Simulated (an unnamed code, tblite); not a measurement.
Removing and adding an electron: GaCl2(tBu) (C4H9Cl2Ga). Total charge 0; singlet. Geometry: PBE0-D4/def2-SVP. The unnamed code, gas phase; energy differences of separate SCF runs; the oxidised species was run as a doublet alone; the reduced species was run as a doublet alone.

| atom | x (Å) | y (Å) | z (Å) |
| --- | --- | --- | --- |
| Ga1 | -1.502 | -1.108 | 0.360 |
| Cl2 | -2.141 | -1.685 | 2.333 |
| Cl3 | -2.700 | -1.924 | -1.233 |
| C4 | 0.062 | 0.053 | 0.001 |
| C5 | 1.102 | -0.797 | -0.731 |
| C6 | 0.621 | 0.575 | 1.321 |
| C7 | -0.402 | 1.205 | -0.891 |
| H8 | 1.981 | -0.175 | -0.982 |
| H9 | 1.464 | -1.636 | -0.116 |
| H10 | 0.713 | -1.209 | -1.676 |
| H11 | 0.939 | -0.239 | 1.990 |
| H12 | -0.113 | 1.185 | 1.871 |
| H13 | 1.504 | 1.212 | 1.130 |
| H14 | -1.145 | 1.847 | -0.391 |
| H15 | -0.843 | 0.848 | -1.835 |
| H16 | 0.460 | 1.847 | -1.150 |

The xTB rows come from tblite. Correlated methods freeze 23 core orbitals; core or outer-core shells of Ga are correlated, in sets that lack core-valence functions.

```tsv
level	−HOMO (eV)	vertical IE (eV)	−LUMO (eV)	vertical EA (eV)	HOMO–LUMO gap (eV)	IE − EA (eV)	remarks
GFN1-xTB	11.38	13.74	6.28	3.85	5.10	9.89	–
GFN2-xTB	10.86	13.24	7.20	4.71	3.67	8.52	–
PBE-D4/def2-SVP	6.59	–	1.78	-0.55	4.82	–	HOMO above zero (-1 doublet)
PBE-D4/def2-TZVP	6.70	9.27	1.96	–	4.74	–	–
PBE0-D4/def2-SVP	7.79	–	1.03	-0.53	6.76	–	HOMO above zero (-1 doublet)
PBE0-D4/def2-TZVP	7.84	9.58	1.18	–	6.67	–	–
PBE-QIDH/def2-TZVP	–	9.85	–	–	–	–	–
```

   A HOMO above zero means that the electron is unbound at that level or that self-interaction error raises the level; the energy of removing that electron tells which. Raw xTB energy differences between charge states are shifted by several eV; the methods need an empirical correction for them. Sets without diffuse functions give affinities that are too small. A negative affinity means that the extra electron isn't bound; its size then hangs on the basis.

Timing (inputs of 16 atoms): wall time on Intel Xeon at 2.5 GHz. For example: PBE-D4/def2-SVP single point in the unnamed code (2 runs), 5.5 to 8 s each on 4 threads; PBE-D4/def2-TZVP single point in the unnamed code (2 runs), 8.5 to 16 s each on 4 threads; PBE0-D4/def2-SVP single point in the unnamed code (2 runs), 9.5 to 18 s each on 4 threads; PBE0-D4/def2-TZVP single point in the unnamed code (2 runs), 24 to 63 s each on 4 threads. The hosts were shared with other jobs. The unnamed code was a development build.
